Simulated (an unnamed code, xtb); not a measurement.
# Ranking isomers of CHFLiSi

4 gas-phase structures of CHFLiSi, found in a search over its isomers (lower ones may exist). Each was relaxed with GFN2-xTB:

A. `[Li][C]=[SiH]F`, a doublet
B. a doublet given by its coordinates
C. a doublet given by its coordinates
D. `[Li]/[Si]=C/F`, a doublet

B (Å):

```yaml
atoms:
  - { symbol: C, position_ang: [-1.8363, -0.9083, 0.6349] }
  - { symbol: F, position_ang: [-1.9862, 1.8260, -0.5160] }
  - { symbol: Li, position_ang: [-3.4947, -1.9130, 0.8048] }
  - { symbol: Si, position_ang: [-2.8028, 0.4873, 0.0526] }
  - { symbol: H, position_ang: [-1.0187, -0.6355, 1.3181] }
```

Close contacts (Å): C1–Li3 1.95, C1–Si4 1.79, F2–Si4 1.67, Li3–Si4 2.61, C1–H5 1.10.

C (Å):

```xyz
5

C    -1.5721   -0.9401    0.9629
F    -4.0435    1.1025   -0.6020
Li   -3.4951   -0.1328    0.1931
Si   -0.9768    0.5188    0.2065
H    -1.0734   -1.7267    1.5075
```

Close contacts (Å): C1–Li3 2.22, C1–Si4 1.75, F2–Li3 1.57, Li3–Si4 2.60, C1–H5 1.08.

Problem. Estimate their order in r2SCAN-D4/def2-SVP energy at these geometries, lowest first.

Solution. Calculated order at r2SCAN-D4/def2-SVP: B (0.0), A (54.6), C (90.1), D (104.0) kJ/mol.

Energies above the lowest of each column, in kJ/mol; the last columns are at B3LYP/6-31G* geometries and were run for some of them only (a dash: not run or not comparable):

```tsv
structure	GFN2-xTB	HF/STO-3G	r2SCAN-D4/def2-SVP	B3LYP/6-31G*	CCSD(T)/def2-TZVP
B	61.2	64.0	0.0	0.0	0.0
A	99.8	155.6	54.6	75.1	62.0
C	0.0	71.4	90.1	–	–
D	151.0	0.0	104.0	–	–
```

CCSD(T)/def2-TZVP puts B lowest of those it was run on; GFN2-xTB picks C, HF/STO-3G picks D. Some further structures that were screened fall inside this span and aren't listed. Frequencies (B3LYP/6-31G*) were run for A, B alone. Open shells are spin-unrestricted, some with notable spin contamination.

Over these structures GFN2-xTB departs from r2SCAN-D4/def2-SVP by 53.0 kJ/mol on average once a common shift is removed. The r2SCAN-D4/def2-SVP energy: about 3.9 s on a shared host (unnamed code, xtb 6.7.1 (Pople sets with spherical d functions)).

Hardware for the timed runs behind this: one thread of Arm Neoverse V1. The machines were shared with other jobs. The unnamed code was a development build.
